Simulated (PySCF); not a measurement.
Intended: CH₄Cl₂FNSi, singlet, geometry from GFN2-xTB, BHANDHLYP/6-31G (PySCF).

Here is a job for PySCF.
```python
from pyscf import gto, scf, dft

mol = gto.M(
    atom='''
C    -2.46123543    0.36801598    0.77158938
N    -1.07915094    0.27071256    1.19743060
Si    0.27064775   -0.02541538    0.20102445
F     1.44979294   -0.29861980    1.26207255
Cl    0.91496766    1.49246996   -0.94782171
Cl   -0.04038514   -1.66553610   -0.89017086
H    -3.11450805    0.00641667    1.56572822
H    -2.60755127   -0.25229248   -0.10912477
H    -2.74227582    1.39556390    0.52432724
H    -0.91930340    0.73274621    2.08039698
''',
    basis='6-31g',
    verbose=3,
)

mf = dft.RKS(mol)
mf.xc = '0.5*HF + 0.5*B88 + LYP'
mf.kernel()
```

What the program printed (banner, timings and long lists left out):

```
Traceback (most recent call last):
  File "input.py", line 22, in <module>
  File "<string>", line 2, in kernel
  File "site-packages/pyscf/scf/hf.py", line 2089, in scf
  File "site-packages/pyscf/dft/rks.py", line 556, in dump_flags
  File "site-packages/pyscf/dft/rks.py", line 371, in dump_flags
  File "site-packages/pyscf/dft/rks.py", line 403, in do_nlc
  File "site-packages/pyscf/dft/libxc.py", line 364, in is_nlc
  File "site-packages/pyscf/dft/libxc.py", line 1435, in _get_xc
  File "site-packages/pyscf/dft/libxc.py", line 1426, in _get_system_xc
  File "site-packages/pyscf/dft/libxc.py", line 1279, in __init__
  File "site-packages/pyscf/dft/libxc.py", line 686, in parse_xc
  File "site-packages/pyscf/dft/libxc.py", line 637, in parse_token
KeyError: "LibXCFunctional: name 'LYP' not found."
```

Q: Why isn't this the intended calculation, and what should change?

A: The text has no comma between exchange and correlation. The run stops with an error: `KeyError: "LibXCFunctional: name 'LYP' not found."`. Mend: '0.5*HF + 0.5*B88, LYP'.
```diff
 mf = dft.RKS(mol)
-mf.xc = '0.5*HF + 0.5*B88 + LYP'
+mf.xc = 'bhandhlyp'
 mf.kernel()
```
The mended run converges to -1404.86526 Eh.
